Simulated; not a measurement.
Intended: hydrogen selenide (H₂Se), singlet, at a GFN2-xTB geometry, HF/3-21G.

The input:
Input:
```yaml
crystal:
  periodic: [false, false, false]
  atoms:
    - {symbol: Se, position_ang: [-0.00212195, 0.05573074, -0.00140146]}
    - {symbol: H, position_ang: [-0.29895495, -0.25700061, 0.00429309]}
    - {symbol: H, position_ang: [1.06371165, -0.90813823, 0.03006913]}
basis:
  gaussian:
    orbitals: 3-21G.json
hamiltonian:
  xc: hf
```
The basis file holds 3-21G in the JSON format of the Basis Set Exchange.

Output, abridged:

```
Functional definition: HF
230 factors; integrals over basis functions are off by at most 7.7e-4 eV
mean field evaluation 1: about -64897.3364 eV, gradient 1.4e1 eV
mean field evaluation 2: about -64897.3437 eV, gradient 1.4e1 eV
mean field evaluation 4: about -64897.9060 eV, gradient 4.2e-1 eV
mean field evaluation 8: about -64897.9065 eV, gradient 5.3e-6 eV
mean field -64897.90654292 eV, -2384.9540760714 hartree, gradient 1.7e-5 eV, S^2 0.000000; 0 other end points of the search recorded, 0 dependent functions left out
reference -64897.90654292 eV, -2384.9540760714 hartree; 18, 18 occupied and 9, 9 virtual orbitals, 230 factors
Total energy: -64897.90654292 eV, -2384.9540760714 hartree
```

**Question.** Why isn't this the intended calculation, and what should change?

**Answer.** Two atoms were placed far too close. The run ends without an error, but with the wrong result: -2384.95408 Eh against -2389.62062 Eh for the correct input (4.67 Eh). Mend: move them back to a bonding distance.
```diff
-    - {symbol: H, position_ang: [-0.29895495, -0.25700061, 0.00429309]}
+    - {symbol: H, position_ang: [-0.99156528, -0.98670710, 0.01758038]}
```
